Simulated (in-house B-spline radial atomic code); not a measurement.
Whole-atom quantities along the 46-electron series, configuration [Kr] 4d10. Computed with a radial B-spline atomic code at the basis-set limit: non-relativistic Hartree-Fock, average of the configuration, point nuclei.

For ions that NIST doesn't list, the configuration is carried over from the isoelectronic series.

This level leaves out relativity, spin-orbit splitting included, which matters for heavy ions.

```
  ion    Z  E/Z² (Eh)  Σ<r²> (bohr²)  n(0)/Z³ (bohr⁻³)  Lamb diamagnetic shielding (ppm)  repulsion over attraction
Cf52+   98    -2.9089         2.2827           0.72321                           11144.5                   0.091896
Es53+   99          ?              ?                 ?                                 ?                          ?
Fm54+  100    -2.9207         2.1641           0.72368                           11397.6                   0.090262
Md55+  101    -2.9265         2.1083           0.72391                           11524.1                   0.089465
No56+  102    -2.9321         2.0547           0.72414                           11650.6                   0.088682
Lr57+  103    -2.9376         2.0031           0.72436                           11777.1                   0.087913
Rf58+  104          ?              ?                 ?                                 ?                          ?
Db59+  105    -2.9485         1.9056           0.72479                           12030.2                   0.086411
Sg60+  106    -2.9537         1.8596             0.725                           12156.7                   0.085678
Bh61+  107    -2.9589         1.8152           0.72521                           12283.2                   0.084957
Hs62+  108     -2.964         1.7724           0.72541                           12409.7                   0.084248
Mt63+  109     -2.969         1.7311           0.72562                           12536.3                   0.083551
Ds64+  110    -2.9739         1.6912           0.72581                           12662.8                   0.082864
Rg65+  111    -2.9788         1.6527           0.72601                           12789.3                   0.082188
Cn66+  112    -2.9835         1.6156            0.7262                           12915.8                   0.081523
Fl68+  114    -2.9928         1.5449           0.72657                           13168.8                   0.080223
Mc69+  115          ?              ?                 ?                                 ?                          ?
Lv70+  116    -3.0019         1.4789           0.72693                           13421.8                   0.078964
Ts71+  117    -3.0063         1.4474           0.72711                           13548.3                   0.078348
Og72+  118    -3.0106          1.417           0.72728                           13674.8                   0.077742
```

**Question.** Fill in the row of Es53+.

**Answer.** E/Z² (Eh): -2.9149; Σ<r²> (bohr²): 2.2222; n(0)/Z³ (bohr⁻³): 0.72345; Lamb diamagnetic shielding (ppm): 11271; repulsion over attraction: 0.091072.

**Question.** Fill in the row of Rf58+.

**Answer.** E/Z² (Eh): -2.9431; Σ<r²> (bohr²): 1.9534; n(0)/Z³ (bohr⁻³): 0.72458; Lamb diamagnetic shielding (ppm): 11903.7; repulsion over attraction: 0.087155.

**Question.** Fill in the row of Mc69+.

**Answer.** E/Z² (Eh): -2.9974; Σ<r²> (bohr²): 1.5113; n(0)/Z³ (bohr⁻³): 0.72675; Lamb diamagnetic shielding (ppm): 13295.3; repulsion over attraction: 0.079589.

**Question.** With what power of Z does the column «Σ<r²> (bohr²)» change over this range?

**Answer.** A fit of the logarithm of its size against log Z from Z = 98 to 118 has slope -2.57. Unscreened non-relativistic hydrogenic orbitals would give -2.

Run times: 20 timed runs behind this needed 0.04 to 0.07 s of wall time each (median 0.06 s), on one thread (processor not recorded).
